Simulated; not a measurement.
One change: `C=[C]([SiH3])[InH][Cl]` becomes `C=C(F)[SiH3]`.

PBE0-D4/def2-TZVP geometries, multiplicity 1. Each molecule was computed in one conformer, which needn't be the lowest.

Elements past krypton have def2 core potentials.

| property | `C=[C]([SiH3])[InH][Cl]` |
| --- | --- |
| HOMO energy (PBE0/def2-TZVPP) / eV | -7.83 |
| HOMO energy (ωB97M-V/def2-TZVPP) / eV | -9.93 |
| size of the dipole moment (ωB97M-V/def2-TZVPP) / D | 2.35 |
| HOMO energy (B3LYP/def2-TZVPP) / eV | -7.62 |
| HOMO–LUMO gap (B3LYP/def2-TZVPP) / eV | 5.37 |
| size of the dipole moment (PBE/def2-TZVPP) / D | 2.29 |

(1) Give the same properties after the change, and the shifts. (Best estimate.)

## Answers

(1) The program gave:
```csv
property,`C=C(F)[SiH3]`,shift
HOMO energy (PBE0/def2-TZVPP) / eV,-7.82,0.01
HOMO energy (ωB97M-V/def2-TZVPP) / eV,-10.07,-0.14
size of the dipole moment (ωB97M-V/def2-TZVPP) / D,1.33,-1.02
HOMO energy (B3LYP/def2-TZVPP) / eV,-7.59,0.03
HOMO–LUMO gap (B3LYP/def2-TZVPP) / eV,6.95,1.58
size of the dipole moment (PBE/def2-TZVPP) / D,1.17,-1.12
```

The zero-point energy changes by -12.9 kJ/mol with -6 modes. Dipoles are sizes alone; their direction can turn.

Positive LUMOs are unbound, so they and the gaps depend on the basis.

B3LYP here is the variant with VWN-RPA as its local correlation; programs differ in this.

Wall times of runs on species here (9 to 11 atoms): PBE0-D4/def2-TZVPP single point (2 runs), 1.6 to 2.3 s each; B97M-V/def2-TZVPP single point (2 runs), 3.8 to 7.5 s each; PBE0-D4/def2-TZVP relaxation (2 runs), 22 to 26 s each; PBE0-D4/def2-TZVP vibrational analysis (2 runs), 90 to 94 s each. They ran on 2 to 4 threads of AMD EPYC 9R45 or Arm Neoverse V2. The hosts were shared, so the times are rough. The program was a development build.
